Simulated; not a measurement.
C₄H₁₆N₂O₃Si₂Ti⁺, that is (NMe2)2Ti(OSiH2)2O with one electron fewer. Total charge 1; doublet. Geometry PBE-D4/def2-SVP, that of the neutral singlet.

| atom | x (Å) | y (Å) | z (Å) |
| --- | --- | --- | --- |
| Ti1 | -0.134 | 0.001 | -0.072 |
| N2 | 1.645 | 0.577 | 0.267 |
| C3 | 2.572 | 0.140 | 1.286 |
| C4 | 2.179 | 1.598 | -0.613 |
| N5 | -0.548 | -1.311 | 1.225 |
| C6 | -0.319 | -2.724 | 1.000 |
| C7 | -1.188 | -0.985 | 2.484 |
| O8 | -1.282 | 1.444 | -0.053 |
| Si9 | -2.239 | 2.141 | -1.239 |
| O10 | -2.088 | 1.251 | -2.657 |
| Si11 | -1.163 | -0.072 | -3.123 |
| O12 | -0.278 | -0.610 | -1.806 |
| H13 | 3.504 | -0.292 | 0.843 |
| H14 | 2.108 | -0.636 | 1.926 |
| H15 | 2.894 | 0.983 | 1.946 |
| H16 | 3.085 | 1.244 | -1.164 |
| H17 | 1.429 | 1.899 | -1.376 |
| H18 | 2.467 | 2.522 | -0.054 |
| H19 | 0.136 | -2.891 | 0.001 |
| H20 | -1.268 | -3.311 | 1.039 |
| H21 | 0.370 | -3.158 | 1.765 |
| H22 | -2.179 | -1.490 | 2.590 |
| H23 | -0.565 | -1.296 | 3.358 |
| H24 | -1.361 | 0.108 | 2.563 |
| H25 | -1.781 | 3.546 | -1.506 |
| H26 | -3.677 | 2.120 | -0.811 |
| H27 | -0.236 | 0.358 | -4.222 |
| H28 | -2.085 | -1.157 | -3.596 |

Single mean-field runs in def2-TZVP are fitted with def2-universal-jkfit. At PBE-D4/def2-TZVP the gap within one spin of the charge 1 doublet nearly closes, so an electron or hole may be smeared out by delocalisation error.

(1) Estimate the α-spin orbital energies around the gap (eV) with HF/def2-TZVP, PBE-D4/def2-TZVP, PBE0-D4/def2-TZVP.

Answers

(1) 
```json
{"orbital": "HOMO−5", "HF/def2-TZVP": "-17.29", "PBE-D4/def2-TZVP": "-11.67", "PBE0-D4/def2-TZVP": "-13.31"}
{"orbital": "HOMO−4", "HF/def2-TZVP": "-17.15", "PBE-D4/def2-TZVP": "-11.42", "PBE0-D4/def2-TZVP": "-13.11"}
{"orbital": "HOMO−3", "HF/def2-TZVP": "-16.64", "PBE-D4/def2-TZVP": "-11.12", "PBE0-D4/def2-TZVP": "-12.85"}
{"orbital": "HOMO−2", "HF/def2-TZVP": "-15.58", "PBE-D4/def2-TZVP": "-10.60", "PBE0-D4/def2-TZVP": "-12.19"}
{"orbital": "HOMO−1", "HF/def2-TZVP": "-14.81", "PBE-D4/def2-TZVP": "-10.25", "PBE0-D4/def2-TZVP": "-11.43"}
{"orbital": "HOMO", "HF/def2-TZVP": "-13.75", "PBE-D4/def2-TZVP": "-10.12", "PBE0-D4/def2-TZVP": "-10.76"}
{"orbital": "LUMO", "HF/def2-TZVP": "-1.73", "PBE-D4/def2-TZVP": "-6.83", "PBE0-D4/def2-TZVP": "-5.81"}
{"orbital": "LUMO+1", "HF/def2-TZVP": "-1.50", "PBE-D4/def2-TZVP": "-6.68", "PBE0-D4/def2-TZVP": "-5.64"}
{"orbital": "LUMO+2", "HF/def2-TZVP": "-1.43", "PBE-D4/def2-TZVP": "-6.01", "PBE0-D4/def2-TZVP": "-5.06"}
{"orbital": "LUMO+3", "HF/def2-TZVP": "-1.13", "PBE-D4/def2-TZVP": "-5.64", "PBE0-D4/def2-TZVP": "-4.77"}
{"orbital": "LUMO+4", "HF/def2-TZVP": "-1.01", "PBE-D4/def2-TZVP": "-5.31", "PBE0-D4/def2-TZVP": "-4.30"}
{"orbital": "LUMO+5", "HF/def2-TZVP": "-0.59", "PBE-D4/def2-TZVP": "-4.23", "PBE0-D4/def2-TZVP": "-3.61"}
{"orbital": "β HOMO", "HF/def2-TZVP": "-13.68", "PBE-D4/def2-TZVP": "-9.84", "PBE0-D4/def2-TZVP": "-10.75"}
{"orbital": "β LUMO", "HF/def2-TZVP": "-4.79", "PBE-D4/def2-TZVP": "-9.82", "PBE0-D4/def2-TZVP": "-9.27"}
```

Cost: 3 timed runs behind this (inputs of 28 atoms) took 3.7 to 6 s of wall time each, on one NVIDIA H100 GPU, with 2 threads of AMD EPYC 7R13. For example: PBE-D4/def2-TZVP single point, 4 s; PBE0-D4/def2-TZVP single point, 6 s. Launch command: `dft run in.yaml --threads 2 --pin off --events-out ev --progress --plain --max-ram 31744MiB --backend cuda --devices 0, --max-vram 18GiB`. Each time covers all that its run computed. The hosts and some GPUs were shared, so the times are rough. The program was a development build.
